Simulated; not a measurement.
Ho+, configuration [Kr] 4d10 4f11 5s2 5p5.5 6s1 7s0.5 (fractional occupations, a model configuration).

Calculated with a radial shooting solver on a logarithmic mesh with Libxc functionals: scalar-relativistic Kohn-Sham, PBE, spin-polarised, spherical densities, finite nucleus; open shells are filled with parallel spins first (spin-orbit coupling, left out, can overturn this in heavy ions); Fermi nuclear charge, rms radius 5.2022 fm.

Energy parts (hartree):
part                       energy
total                 -12614.4477
kinetic                13639.7770
electron-nucleus      -30886.3982
Hartree                 4902.1796
exchange-correlation    -270.0060

Orbitals (lengths in bohr, moments of r in powers of bohr; r(90%) holds 90 % of the orbital's charge):
| orbital | occ. | eigenvalue (hartree) | r(90%) | <r^4> |
|---|---|---|---|---|
| 1s up | 1 | -2039.534 | 0.0376 | 9.255e-07 |
| 1s down | 1 | -2039.532 | 0.0376 | 9.255e-07 |
| 2s up | 1 | -341.4858 | 0.136 | 0.0001447 |
| 2s down | 1 | -341.4839 | 0.136 | 0.0001447 |
| 2p up | 3 | -302.6058 | 0.127 | 0.0001095 |
| 2p down | 3 | -302.6037 | 0.127 | 0.0001095 |
| 3s up | 1 | -76.58920 | 0.337 | 0.005499 |
| 3s down | 1 | -76.54366 | 0.337 | 0.005491 |
| 3p up | 3 | -64.70418 | 0.342 | 0.005796 |
| 3p down | 3 | -64.65860 | 0.342 | 0.005786 |
| 3d up | 5 | -49.61189 | 0.323 | 0.004567 |
| 3d down | 5 | -49.57684 | 0.323 | 0.004555 |
| 4s up | 1 | -15.48441 | 0.745 | 0.1345 |
| 4s down | 1 | -15.38589 | 0.745 | 0.1345 |
| 4p up | 3 | -11.57354 | 0.801 | 0.1778 |
| 4p down | 3 | -11.47612 | 0.801 | 0.1779 |
| 4d up | 5 | -6.28891 | 0.897 | 0.2794 |
| 4d down | 5 | -6.19209 | 0.898 | 0.2804 |
| 5s up | 1 | -2.27963 | 1.83 | 4.885 |
| 5s down | 1 | -2.21295 | 1.84 | 4.989 |
| 5p up | 3 | -1.36489 | 2.20 | 10.14 |
| 5p down | 2.5 | -1.30812 | 2.21 | 10.40 |
| 4f up | 7 | -0.55211 | 1.44 | 2.704 |
| 4f down | 4 | -0.46170 | 1.48 | 3.124 |
| 6s up | 1 | -0.41527 | 4.94 | 258.0 |
| 6s down | 0 | -0.36962 | 4.89 | 247.5 |
| 7s up | 0.5 | -0.15067 | 10.8 | 6007 |

The highest occupied level is 7s up at -4.100 eV. The configuration is held as typed, so some empty levels lie below it. Summed over all electrons, <r^2> = 82.24 bohr^2, which gives a Langevin (diamagnetic) susceptibility term of -65.1 x 10^-6 cm^3/mol. The spin density at the nucleus is 51.49 e/bohr^3 (1s -0.12, 2s -0.43, 3s -8.59, 4s 2.08, 5s 6.25, 6s 47.36, 7s 4.92). The density falls to 0.001 e/bohr^3 at r = 4.28 bohr.

The calculation behind this needed 0.36 s of wall time on one thread (processor not recorded).
